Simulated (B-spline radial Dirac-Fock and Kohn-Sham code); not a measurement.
Compton profile of Md⁶²⁺

System: mendelevium as Md⁶²⁺, 1s2 2s2 2p6 3s2 3p6 3d10 4s2 4p6 4d3.

The run's input, task.json:

```json
{"items": [{
  "Z": 101,
  "q": 62,
  "cfg": [[1, 0, 2], [2, 0, 2], [2, 1, 6], [3, 0, 2], [3, 1, 6], [3, 2, 10], [4, 0, 2], [4, 1, 6], [4, 2, 3]],
  "A": 258,
  "rrms": 5.8921,
  "do": ["scatter"],
  "s": [0.0, 0.08, 0.1, 0.13, 0.16, 0.19, 0.24, 0.3, 0.37, 0.46, 0.57, 0.71, 0.88, 1.09, 1.35, 1.67, 2.07, 2.57, 3.19, 3.96, 4.91, 6.09, 7.55],
  "pz": [0, 0.1, 0.2, 0.3, 0.4, 0.5, 0.6, 0.8, 1.0, 1.2, 1.4, 1.6, 1.8, 2.0, 2.5, 3.0, 4.0, 5.0, 7.0, 10.0, 15.0, 20.0, 30.0, 40.0, 60.0, 100.0],
  "hv_scatter": [2000, 5000, 8047.8, 10000, 100000, 200000, 500000, 1000000]
}]}
```

Launch: `python xray_run.py task.json out`

Model: the impulse approximation on relativistic Hartree-Fock (Dirac-Fock) wave functions, averaged over the configuration. Program: a B-spline atomic structure program. pz is in atomic units of momentum; subshell profiles are per electron, for a selection of subshells; open shells are spread over both j values by their weights.

```
 pz   J total   J 2s1/2   J 2p1/2   J 3d5/2   J 4d5/2
  0     1.286    0.0230    0.0109    0.0219    0.0439
0.6     1.283    0.0230    0.0109    0.0219    0.0439
0.8     1.281    0.0230    0.0109    0.0219    0.0439
  1     1.277    0.0230    0.0109    0.0219    0.0439
1.2     1.274    0.0229    0.0109    0.0219    0.0439
1.4     1.269    0.0229    0.0109    0.0219    0.0439
1.6     1.264    0.0229    0.0109    0.0219    0.0439
1.8     1.258    0.0229    0.0109    0.0219    0.0439
  2     1.251    0.0228    0.0109    0.0219    0.0439
2.5     1.230    0.0227    0.0109    0.0219    0.0439
  3     1.205    0.0226    0.0109    0.0219    0.0438
  4     1.142    0.0222    0.0109    0.0219    0.0434
  5     1.065    0.0218    0.0109    0.0219    0.0422
  7    0.8889    0.0206    0.0109    0.0217    0.0366
 10    0.6604    0.0184    0.0108    0.0210    0.0214
 15    0.4397    0.0141    0.0105    0.0176   0.00479
 20    0.2963   0.00977   0.00989    0.0122   0.00284
 30    0.1354   0.00377   0.00786   0.00413   0.00180
 40   0.06995   0.00129   0.00553   0.00117  0.000589
 60   0.02435  0.000535   0.00230  0.000106  5.42e-05
100  0.006146  0.000391  0.000408  2.40e-06  1.18e-06
```

J(0) = 1.286. The 4p3/2 subshell gives the largest part, 18 %.

Mean momentum ⟨p⟩ by subshell (a.u.): 1s1/2 135, 2s1/2 47.9, 2p1/2 61.6, 2p3/2 46.2, 3s1/2 23.7, 3p1/2 28.0, 3p3/2 23.6, 3d3/2 28.1, 3d5/2 26.9, 4s1/2 14.3, 4p1/2 16.0, 4p3/2 14.3, 4d3/2 16.3, 4d5/2 15.8.

Values without a named source are computed, but for edge energies of neutral atoms, which are taken from tables.
